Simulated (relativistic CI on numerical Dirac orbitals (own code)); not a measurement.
## Calculated levels, Am³⁹⁺

Method of calculation: Dirac-Coulomb-Breit CI, KLI orbitals optimised for each configuration, model QED, unscaled Slater integrals (own radial code, finite nucleus).

CI space (outside the closed core [Ar] 3d10): 4s2 4p6 4d10 4f10, 4s2 4p6 4d9 4f11, 4s2 4p6 4d10 4f9 5s, 4s2 4p6 4d8 4f12, 4s2 4p6 4d10 4f8 5s2, 4s2 4p5 4d10 4f11, 4s 4p6 4d10 4f11, 4s2 4p4 4d10 4f12, 4s2 4p6 4d10 4f9 6s, 4p6 4d10 4f12, 4s 4p6 4d9 4f12, 4s 4p5 4d10 4f12, 4p6 4d10 4f11 5s. Levels of other configurations are missing.

The lowest level is 4s2 4p6 4d10 4f10 5I_8, with 59 % of that term; Hund's rules for 4s2 4p6 4d10 4f10 give 5I with J = 8, in agreement.

| No. | Configuration | Term | J | E (cm⁻¹) | % | Next component (%) | Landé g |
| --- | --- | --- | --- | --- | --- | --- | --- |
| 1 | 4s2 4p6 4d10 4f10 | 5I | 8 | 0.0 | 59 | 33 3K | 1.184 |
| 2 | 4s2 4p6 4d10 4f10 | 3G | 5 | 49024.5 | 47 | 20 5F | 1.177 |
| 3 | 4s2 4p6 4d10 4f10 | 3D | 2 | 56905.0 | 30 | 24 3P | 1.190 |
| 4 | 4s2 4p6 4d10 4f10 | 3H | 6 | 77553.9 | 48 | 24 5G | 1.163 |
| 5 | 4s2 4p6 4d10 4f10 | 3F | 4 | 91364.6 | 49 | 22 5F | 1.195 |
| 6 | 4s2 4p6 4d10 4f10 | 3F | 4 | 99140.2 | 36 | 25 1G | 1.106 |
| 7 | 4s2 4p6 4d10 4f10 | 5I | 7 | 107166.5 | 79 | 18 3K | 1.139 |
| 8 | 4s2 4p6 4d10 4f10 | 1D | 2 | 131641.8 | 27 | 19 3P | 1.227 |
| 9 | 4s2 4p6 4d10 4f10 | 5I | 8 | 138908.1 | 33 | 23 1L | 1.094 |
| 10 | 4s2 4p6 4d10 4f10 | 5F | 5 | 151713.4 | 36 | 26 3H | 1.124 |
| 11 | 4s2 4p6 4d10 4f10 | 3G | 4 | 156209.6 | 36 | 26 5F | 1.060 |
| 12 | 4s2 4p6 4d10 4f10 | 5G | 6 | 159469.4 | 48 | 28 5I | 1.206 |
| 13 | 4s2 4p6 4d10 4f10 | 5F | 3 | 165081.9 | 47 | 29 3D | 1.225 |
| 14 | 4s2 4p6 4d10 4f10 | 3D | 1 | 165996.5 | 52 | 29 5F | 0.540 |
| 15 | 4s2 4p6 4d10 4f10 | 3F | 2 | 169612.5 | 35 | 32 5S | 1.249 |
| 16 | 4s2 4p6 4d10 4f10 | 3L | 9 | 171462.8 | 81 | 19 3M | 1.086 |
| 17 | 4s2 4p6 4d10 4f10 | 5G | 5 | 179356.7 | 48 | 25 5F | 1.239 |
| 18 | 4s2 4p6 4d10 4f10 | 3I | 7 | 185570.0 | 44 | 29 3K | 1.052 |
| 19 | 4s2 4p6 4d10 4f10 | 5D | 4 | 193388.5 | 32 | 15 5I | 1.124 |
| 20 | 4s2 4p6 4d10 4f10 | 3F | 3 | 193415.7 | 42 | 30 5G | 1.041 |
| 21 | 4s2 4p6 4d10 4f10 | 3M | 10 | 195926.7 | 86 | 14 1N | 1.080 |
| 22 | 4s2 4p6 4d10 4f10 | 3P | 0 | 199974.3 | 57 | 25 5D |  |
| 23 | 4s2 4p6 4d10 4f10 | 3K | 6 | 208128.5 | 27 | 27 1I | 1.005 |
| 24 | 4s2 4p6 4d10 4f10 | 3I | 5 | 214084.8 | 25 | 24 1H | 1.006 |
| 25 | 4s2 4p6 4d10 4f10 | 5D | 3 | 217741.7 | 39 | 35 3F | 1.269 |
| 26 | 4s2 4p6 4d10 4f10 | 3H | 4 | 225368.0 | 35 | 33 1G | 0.982 |
| 27 | 4s2 4p6 4d10 4f10 | 3P | 2 | 227490.4 | 27 | 20 1D | 1.138 |
| 28 | 4s2 4p6 4d10 4f10 | 3I | 6 | 227518.5 | 31 | 29 3H | 1.052 |
| 29 | 4s2 4p6 4d10 4f10 | 1L | 8 | 231837.0 | 41 | 29 3K | 1.028 |
| 30 | 4s2 4p6 4d10 4f10 | 5I | 6 | 240609.9 | 52 | 31 3H | 1.104 |
| 31 | 4s2 4p6 4d10 4f10 | 1K | 7 | 247034.4 | 46 | 30 3K | 1.034 |
| 32 | 4s2 4p6 4d10 4f10 | 3P | 1 | 248623.2 | 48 | 40 5D | 1.347 |
| 33 | 4s2 4p6 4d10 4f10 | 3F | 2 | 252077.5 | 60 | 11 1D | 0.832 |
| 34 | 4s2 4p6 4d10 4f10 | 3G | 3 | 257185.4 | 42 | 35 3F | 0.934 |
| 35 | 4s2 4p6 4d10 4f10 | 1G | 4 | 259230.4 | 31 | 31 3G | 1.005 |
| 36 | 4s2 4p6 4d10 4f10 | 5I | 5 | 261976.8 | 32 | 25 5G | 1.090 |
| 37 | 4s2 4p6 4d10 4f10 | 3H | 5 | 274135.3 | 47 | 25 3G | 1.060 |
| 38 | 4s2 4p6 4d10 4f10 | 5I | 4 | 276533.0 | 27 | 26 1G | 1.001 |
| 39 | 4s2 4p6 4d10 4f10 | 5F | 2 | 276743.8 | 60 | 30 1D | 1.013 |
| 40 | 4s2 4p6 4d10 4f10 | 3K | 8 | 279156.2 | 37 | 34 3M | 1.022 |
| 41 | 4s2 4p6 4d10 4f10 | 3I | 7 | 282161.3 | 44 | 23 3L | 1.051 |
| 42 | 4s2 4p6 4d10 4f10 | 3G | 3 | 287759.8 | 35 | 20 3D | 1.017 |
| 43 | 4s2 4p6 4d10 4f10 | 3P | 1 | 292549.4 | 44 | 30 5F | 1.046 |
| 44 | 4s2 4p6 4d10 4f10 | 5S | 2 | 295165.9 | 29 | 22 1D | 1.225 |
| 45 | 4s2 4p6 4d10 4f10 | 5G | 4 | 296465.4 | 49 | 25 3F | 1.182 |

Energies count from the lowest computed level.

The mean weight of the leading LS term, summed over parents, in these 45 levels is 44 %, and that of the leading jj configuration (from the same eigenvectors) 88 %, so the LS labels are nominal.

At this charge energies of transitions that change n are usually good to better than 1 %, and those within a shell (Δn = 0) to a few per cent. Terms inside the open d or f shell come out too wide with unscaled integrals, by 10 to 20 % near the neutral atom and by less at high charge.

LS names give the leading component of a level, which can be under half, so a name can repeat, a term be missing and a line seem to break the LS rules.

Cost: the calculation behind this took 2.3 s of wall time on one thread (processor not recorded).
